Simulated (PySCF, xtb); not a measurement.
B(H)3(HNMe2) cation (C2H10BN), SMILES B.CNC (of its parts, which are bonded in the computed structure), charge +1, multiplicity 2.

Harmonic wavenumbers (cm⁻¹) from GFN2-xTB (xtb 6.7.1) at its own minimum, in rising order: 104, 171, 206, 249, 326, 373, 408, 729, 760, 841, 961, 1001, 1038, 1074, 1084, 1131, 1162, 1201, 1248, 1296, 1413, 1428, 1453, 1459, 1469, 1473, 2144, 2285, 2644, 3031, 3040, 3052, 3055, 3059, 3062, 3240.

### Question
What does B3LYP-D3(BJ)/def2-SVP in PySCF 2.14.0 give at its own minimum? (An estimate is asked for; the answer gives what the named calculation found.)

### Answer
122, 216, 254, 326, 372, 410, 678, 760, 787, 820, 930, 1006, 1031, 1049, 1131, 1140, 1211, 1245, 1350, 1398, 1429, 1457, 1462, 1471, 1484, 1487, 1932, 2155, 2743, 3068, 3069, 3178, 3180, 3181, 3188, 3414. Paired by order, the mean absolute difference is 64 cm⁻¹ and the zero-point energies are 75.3 and 77.4 kcal/mol.
